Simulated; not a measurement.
`[CH3][SnH]([F])[SiH3]` + H₂Se → `[CH3][SnH]([F])[SeH]` + SiH₄ at 600 K and 1 bar (cleavage of the Sn–Si bond).

Isolated molecules relaxed with PBE0-D4/def2-TZVP; ΔE leaves out vibrations. CBS: MP2 limit from def2 TZ/QZ plus the TZ coupled-cluster correction, frozen cores. This one scheme is used for every species. Elements past krypton have def2 core potentials. For Se, Sn outer-core shells are correlated without core-valence functions, which leaves a few kJ/mol of doubt a bond. Scalar relativity is left out up to krypton. Each species was taken in one conformer, which may not be the lowest.

```tsv
species	CCSD(T)/CBS energy (Eh)	H − E (kJ/mol)	S (J/(mol·K))
`[CH3][SnH]([F])[SiH3]`	-645.19223	252.4	492.3
H₂Se	-2401.89790	57.0	244.8
`[CH3][SnH]([F])[SeH]`	-2755.65149	201.4	473.0
SiH₄	-291.46306	108.7	242.3
```

H − E and S are ideal-gas, rigid-rotor, harmonic terms from PBE0-D4/def2-TZVP, for one conformer and one mirror image of each species. 1 Eh = 2625.50 kJ/mol, R = 8.31446 J/(mol·K).

Task: By hand: ΔE, ΔH, ΔS and ΔG.

Result: ΔE = (-2755.65149) + (-291.46306) − (-645.19223) − (-2401.89790) = -0.02442 Eh = -64.1 kJ/mol. Δ(H − E) = 201.4 + 108.7 − 252.4 − 57.0 = 0.7, so ΔH = -63.4 kJ/mol. ΔS = 473.0 + 242.3 − 492.3 − 244.8 = -21.8 J/(mol·K). ΔG = -63.4 − 600 × (-21.8)/1000 = -50.3 kJ/mol.

Task: By hand: the equilibrium constant, and the temperature at which ΔG would vanish if ΔH and ΔS stayed fixed.

Result: log₁₀ K = −ΔG/(RT ln 10) = 4.4. ΔG = 0 at ΔH/ΔS = 2908 K, far beyond where these terms or the molecules hold.

ΔH outweighs TΔS. A doubt of 5 kJ/mol in ΔE shifts log₁₀ K by 0.4 here. Other conformers and mirror images would add mixing entropy, several J/(mol·K) or more a flexible species. These are equilibria of isolated gas molecules and say nothing of rates. Largest T1 diagnostic: 0.013 (customary marks: 0.02 for closed shells, 0.045 for open ones).

Wall-clock times of runs on species here (3 to 11 atoms): PBE0-D4/def2-TZVP relaxation (4 runs), 2 to 41 s each; PBE0-D4/def2-TZVP vibrational analysis (4 runs), 4.5 s to 2.2 min each. They ran on 2 to 4 threads of various AMD EPYC and Intel Xeon processors (where recorded). Some hosts were shared, so the times are rough. The program was a development build.
